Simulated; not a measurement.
Born–Oppenheimer molecular dynamics of CH$_{9}$MgNO (13 atoms, charge 0, multiplicity 1). It starts from a rough guess of a transition structure, not a stationary point.

Theory: UKS PBE/6-31G.

* ensemble: NVE (velocity Verlet)
* time step: 0.5 fs
* steps asked: 150
* starting velocities drawn for: 100 K
* seed: 998412

Frames 5 fs apart, positions in Å, forces in eV/Å.

Velocities at 0.0 fs (Å/ps):

```
Mg 0.14 -2.00 -1.09
H 0.63 -4.13 -4.69
C -0.19 4.26 2.31
H -14.05 -2.49 5.05
O 1.40 -1.85 1.03
H 13.04 11.75 9.23
N -0.11 1.38 -2.51
H -10.86 -7.25 -4.69
H -2.33 -5.64 5.46
H -5.81 -0.77 -4.79
H 14.82 1.89 -14.88
H -12.90 4.59 10.32
H -4.42 9.72 16.39
```

```xyz
13
Properties=species:S:1:pos:R:3:forces:R:3 time_fs=0.0 energy_less_start_eV=0.000 T=100
Mg 0.186 -0.785 0.632 -0.79 1.44 -0.80
H 1.840 0.483 -0.263 -0.29 -1.11 0.74
C -0.169 -2.756 1.271 0.26 0.58 -0.14
H -0.565 1.572 -0.686 0.38 0.05 -0.17
O -1.440 0.843 -0.109 3.08 -1.04 -0.25
H 1.381 1.238 -0.698 -0.94 1.10 -0.59
N 0.529 2.149 -1.200 -0.67 -1.49 1.02
H 0.615 -3.398 0.876 0.43 -0.38 -0.20
H -0.173 -2.853 2.354 0.01 0.00 0.60
H -1.124 -3.108 0.893 -0.55 -0.10 -0.25
H -2.233 1.363 -0.007 -1.29 0.34 0.48
H 0.655 3.090 -0.853 0.26 0.68 0.34
H 0.497 2.162 -2.210 0.11 -0.07 -0.76
13
Properties=species:S:1:pos:R:3:forces:R:3 time_fs=5.0 energy_less_start_eV=-0.440 T=409
Mg 0.183 -0.788 0.623 -0.29 1.38 -0.79
H 1.798 0.350 -0.203 -0.61 -0.66 0.60
C -0.170 -2.734 1.281 -0.28 -0.89 -0.06
H -0.590 1.545 -0.676 -0.11 -0.37 0.09
O -1.413 0.829 -0.106 0.63 0.78 -0.15
H 1.316 1.414 -0.738 -1.10 0.75 -0.89
N 0.526 2.150 -1.197 0.08 0.18 0.18
H 0.589 -3.448 0.849 -0.24 0.47 0.33
H -0.184 -2.878 2.397 0.01 0.09 -0.61
H -1.160 -3.098 0.872 0.48 0.31 0.37
H -2.267 1.377 -0.029 1.06 -1.18 0.20
H 0.613 3.115 -0.798 0.08 -0.68 -0.36
H 0.493 2.202 -2.251 0.29 -0.19 1.10
13
Properties=species:S:1:pos:R:3:forces:R:3 time_fs=10.0 energy_less_start_eV=-0.903 T=731
Mg 0.177 -0.777 0.606 -0.60 0.47 -0.23
H 1.626 0.060 -0.006 0.10 0.15 -0.01
C -0.176 -2.724 1.290 -0.13 0.34 -0.21
H -0.642 1.441 -0.645 -0.36 0.12 0.04
O -1.367 0.819 -0.105 2.46 -1.23 -0.01
H 1.223 1.581 -0.858 1.92 -1.87 1.06
N 0.508 2.159 -1.194 -1.74 0.94 0.17
H 0.546 -3.429 0.872 0.50 -0.17 -0.22
H -0.193 -2.885 2.365 0.02 0.04 0.62
H -1.146 -3.038 0.907 -0.70 -0.25 -0.16
H -2.218 1.223 0.010 -1.32 0.39 0.28
H 0.588 3.072 -0.784 -0.04 0.94 0.32
H 0.540 2.205 -2.182 -0.10 0.13 -1.66
13
Properties=species:S:1:pos:R:3:forces:R:3 time_fs=15.0 energy_less_start_eV=-0.445 T=414
Mg 0.163 -0.763 0.587 -2.52 -0.63 0.55
H 1.535 -0.172 0.174 2.26 1.46 -0.91
C -0.187 -2.713 1.296 -0.80 -0.34 0.22
H -0.715 1.420 -0.656 0.64 1.10 -0.65
O -1.301 0.793 -0.100 -1.20 -1.58 1.39
H 1.353 1.488 -0.831 -2.56 1.75 -0.60
N 0.475 2.182 -1.193 2.80 -1.18 -0.64
H 0.575 -3.414 0.867 -0.35 0.27 0.07
H -0.197 -2.876 2.407 0.07 0.17 -0.47
H -1.216 -3.016 0.934 0.63 -0.15 0.17
H -2.252 1.058 0.084 1.20 -0.33 -0.29
H 0.563 3.132 -0.753 0.10 -0.79 -0.54
H 0.580 2.227 -2.264 -0.27 0.23 1.70
13
Properties=species:S:1:pos:R:3:forces:R:3 time_fs=20.0 energy_less_start_eV=-0.868 T=710
Mg 0.129 -0.752 0.572 0.02 0.43 -0.13
H 1.841 -0.122 0.183 -0.42 0.34 -0.17
C -0.212 -2.704 1.304 -0.20 0.39 -0.10
H -0.668 1.583 -0.762 0.00 -0.82 0.74
O -1.239 0.747 -0.080 1.61 0.00 -0.47
H 1.125 1.605 -0.847 3.35 -3.16 1.89
N 0.470 2.192 -1.199 -3.63 2.31 -0.33
H 0.558 -3.360 0.865 0.05 -0.08 -0.09
H -0.185 -2.832 2.393 0.12 0.07 0.32
H -1.202 -3.041 0.981 -0.35 -0.38 -0.19
H -2.176 0.850 0.127 -0.60 0.07 0.06
H 0.552 3.104 -0.790 0.01 0.88 0.67
H 0.566 2.294 -2.170 0.05 -0.06 -2.22
13
Properties=species:S:1:pos:R:3:forces:R:3 time_fs=25.0 energy_less_start_eV=-0.634 T=546
Mg 0.093 -0.739 0.557 0.71 0.41 -0.18
H 2.099 0.041 0.132 -1.35 0.26 -0.14
C -0.243 -2.690 1.311 -0.35 -0.02 -0.16
H -0.607 1.601 -0.735 0.22 -0.20 -0.05
O -1.162 0.698 -0.062 -0.05 -0.23 0.17
H 1.220 1.416 -0.686 -1.20 1.59 -1.36
N 0.440 2.219 -1.207 1.18 -0.79 0.35
H 0.546 -3.317 0.849 0.06 -0.04 0.10
H -0.148 -2.769 2.416 -0.02 0.00 -0.21
H -1.221 -3.137 1.005 0.26 0.18 0.19
H -2.129 0.659 0.157 0.56 0.26 -0.32
H 0.549 3.161 -0.745 0.04 -0.92 -0.44
H 0.547 2.335 -2.279 -0.06 -0.50 2.05
13
Properties=species:S:1:pos:R:3:forces:R:3 time_fs=30.0 energy_less_start_eV=-0.853 T=697
Mg 0.065 -0.722 0.540 1.67 -0.48 0.19
H 2.052 0.254 0.052 -1.26 -0.23 0.04
C -0.278 -2.676 1.315 0.52 -0.08 -0.29
H -0.518 1.564 -0.703 -0.59 0.14 -0.19
O -1.081 0.647 -0.045 -0.44 0.31 -0.15
H 1.105 1.528 -0.789 0.84 -0.10 -0.01
N 0.423 2.229 -1.200 -0.35 -1.43 2.59
H 0.545 -3.283 0.854 -0.18 0.16 0.20
H -0.116 -2.705 2.413 -0.13 -0.05 -0.10
H -1.213 -3.205 1.060 -0.13 0.16 0.11
H -2.037 0.520 0.129 -0.01 0.50 -0.30
H 0.558 3.111 -0.742 0.03 0.95 0.34
H 0.527 2.284 -2.167 0.03 0.15 -2.45
13
Properties=species:S:1:pos:R:3:forces:R:3 time_fs=35.0 energy_less_start_eV=-0.867 T=708
Mg 0.053 -0.709 0.525 2.39 -1.65 0.70
H 1.718 0.417 -0.019 -0.35 -0.54 0.12
C -0.306 -2.661 1.314 0.20 0.38 0.02
H -0.528 1.547 -0.704 0.31 -0.01 0.20
O -1.006 0.602 -0.031 -1.91 1.65 -0.87
H 1.222 1.567 -0.869 -0.56 0.00 0.50
N 0.399 2.229 -1.174 1.12 0.17 -1.83
H 0.526 -3.235 0.889 0.30 -0.40 -0.24
H -0.112 -2.649 2.398 -0.10 0.03 0.28
H -1.229 -3.237 1.139 -0.14 0.18 -0.10
H -1.969 0.491 0.045 -0.46 0.33 -0.11
H 0.560 3.162 -0.728 -0.30 -0.55 -0.57
H 0.478 2.253 -2.256 -0.48 0.41 1.91
13
Properties=species:S:1:pos:R:3:forces:R:3 time_fs=40.0 energy_less_start_eV=-0.396 T=379
Mg 0.064 -0.714 0.517 1.76 -2.53 1.08
H 1.323 0.467 -0.068 1.37 -0.23 -0.03
C -0.327 -2.642 1.313 0.85 -0.31 0.41
H -0.480 1.539 -0.669 0.58 0.20 0.11
O -0.963 0.581 -0.029 -4.16 2.05 -1.09
H 1.325 1.488 -0.784 -2.19 0.50 -0.07
N 0.384 2.235 -1.168 1.56 -0.74 1.61
H 0.534 -3.250 0.895 -0.63 0.08 0.26
H -0.133 -2.590 2.422 -0.08 -0.05 -0.41
H -1.270 -3.222 1.194 0.25 0.35 -0.23
H -1.960 0.546 -0.075 0.74 0.15 0.11
H 0.507 3.166 -0.791 -0.01 0.56 0.51
H 0.342 2.304 -2.147 -0.06 -0.04 -2.25
13
Properties=species:S:1:pos:R:3:forces:R:3 time_fs=45.0 energy_less_start_eV=-0.356 T=351
Mg 0.091 -0.741 0.519 0.71 -1.49 0.57
H 1.220 0.451 -0.114 1.56 -0.37 0.24
C -0.334 -2.625 1.318 0.22 0.34 0.06
H -0.365 1.564 -0.606 -1.87 -0.11 0.06
O -0.970 0.589 -0.042 -1.24 1.24 -0.43
H 1.027 1.512 -0.722 2.16 -0.78 -0.25
N 0.392 2.237 -1.156 -1.29 3.21 -2.34
H 0.447 -3.280 0.936 0.46 -0.58 -0.17
H -0.169 -2.539 2.396 0.10 -0.06 0.58
H -1.287 -3.140 1.193 -0.44 0.05 -0.27
H -1.915 0.633 -0.172 -1.35 0.09 -0.01
H 0.445 3.212 -0.787 0.24 -0.79 0.07
H 0.205 2.330 -2.216 0.73 -0.77 1.88
13
Properties=species:S:1:pos:R:3:forces:R:3 time_fs=50.0 energy_less_start_eV=-0.889 T=724
Mg 0.127 -0.783 0.526 0.47 0.30 -0.32
H 1.459 0.355 -0.112 0.32 -0.29 0.15
C -0.333 -2.606 1.327 0.13 -1.12 0.44
H -0.554 1.575 -0.537 0.58 -0.16 -0.18
O -1.009 0.616 -0.063 -2.86 0.80 -0.44
H 1.042 1.446 -0.737 0.06 1.06 -0.62
N 0.386 2.275 -1.163 -0.03 -1.68 2.93
H 0.401 -3.393 0.969 -0.46 0.48 0.32
H -0.192 -2.510 2.443 -0.16 -0.27 -0.52
H -1.360 -3.028 1.140 0.51 0.35 0.14
H -1.996 0.725 -0.245 0.98 -0.62 0.57
H 0.444 3.179 -0.741 0.52 0.96 0.03
H 0.190 2.220 -2.114 -0.06 0.20 -2.49
13
Properties=species:S:1:pos:R:3:forces:R:3 time_fs=55.0 energy_less_start_eV=-1.040 T=831
Mg 0.167 -0.822 0.530 0.83 1.46 -0.83
H 1.785 0.186 -0.071 -0.60 -0.27 0.14
C -0.331 -2.605 1.343 -0.21 -0.12 0.17
H -0.662 1.559 -0.509 1.11 0.11 -0.23
O -1.079 0.654 -0.088 0.19 -0.54 0.46
H 1.136 1.560 -0.863 -0.68 0.92 0.06
N 0.375 2.298 -1.149 0.56 -0.87 -0.95
H 0.296 -3.443 1.047 0.35 -0.40 -0.31
H -0.243 -2.533 2.429 -0.09 0.00 0.58
H -1.368 -2.855 1.103 -0.46 -0.23 0.00
H -2.025 0.694 -0.220 -1.36 -0.42 0.13
H 0.549 3.245 -0.737 0.01 -0.73 -1.06
H 0.232 2.170 -2.210 0.34 1.10 1.84
```

Of the whole run (75 fs, mean temperature of the second half 594 K): The conserved energy stayed within 0.57 meV per atom of its start (net change -0.078 meV per atom), so the integration is sound. The system heated up, since it started high on the potential surface and ran downhill. A run of 0.075 ps of so small a system gives no equilibrium averages. The orbitals stay closed-shell, which can raise the energy where a bond breaks towards radicals; this wasn't checked here. Limits of this set-up: no polarisation functions.

Run time: 22 min on 1 thread of AMD EPYC (Zen 3) (shared host), peak memory 0.15 GiB.
